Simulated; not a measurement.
Question: Cm+, configuration [Rn] 5f7 7s1 7p1 (not the ground configuration). All-electron calculation, Dirac Kohn-Sham, BLYP, spin-unpolarised, spherical densities, finite nucleus; open shells fill j = l - 1/2 first; Fermi nuclear charge, rms radius 5.8153 fm. Program: a radial shooting solver on a logarithmic mesh with Libxc functionals. Some entries of the table are withheld. Estimate them.

orbital  occ.  eigenvalue (hartree)  r(max) (bohr)  <r^2> (bohr^2)
1s1/2       2             -4717.868       0.007511       0.0002319
2s1/2       2             -896.0428            (1)        0.003390
2p1/2       2             -866.4745        0.03201        0.002309
2p3/2       4             -692.2775        0.04148        0.003468
3s1/2       2             -229.5826         0.1286         0.02196
3p1/2       2             -215.8410            (2)         0.01961
3p3/2       4             -175.2582            (3)         0.02568
3d3/2       4             -153.3849         0.1052         0.01916
3d5/2       6             -145.3538         0.1101         0.02076
4s1/2       2             -60.23705         0.2856             (4)
4p1/2       2             -53.91103         0.2809         0.09999
4p3/2       4             -43.10314         0.3167          0.1265
4d3/2       4             -33.01762         0.3038          0.1245
4d5/2       6             -31.05919         0.3139          0.1327
4f5/2       6             -17.77802         0.2642          0.1232
4f7/2       8             -17.24928         0.2686          0.1272
5s1/2       2             -13.94545         0.5865          0.4218
5p1/2       2             -11.39909         0.6005          0.4532
5p3/2       4              -8.70572         0.6731          0.5739
5d3/2       4              -4.96002         0.7192          0.7089
5d5/2       6              -4.55811         0.7425          0.7596
6s1/2       2              -2.35060          1.236           2.029
6p1/2       2              -1.59530          1.340           2.524
6p3/2       4              -1.15596          1.541           3.428
5f5/2       6              -0.57404         0.9120           1.788
5f7/2       1              -0.52282         0.9304           1.910
7s1/2       1              -0.40426          3.051           13.29
7p1/2       1              -0.26428          3.672           19.78
7p3/2       0              -0.21805          4.257           25.96

Answer: 
(1) 2s1/2 r(max) (bohr): 0.04546
(2) 3p1/2 r(max) (bohr): 0.1186
(3) 3p3/2 r(max) (bohr): 0.1373
(4) 4s1/2 <r^2> (bohr^2): 0.1009

The calculation behind this took 0.2 s of wall time on one thread of Arm Neoverse V2. The host was shared with other jobs, which can slow a run.
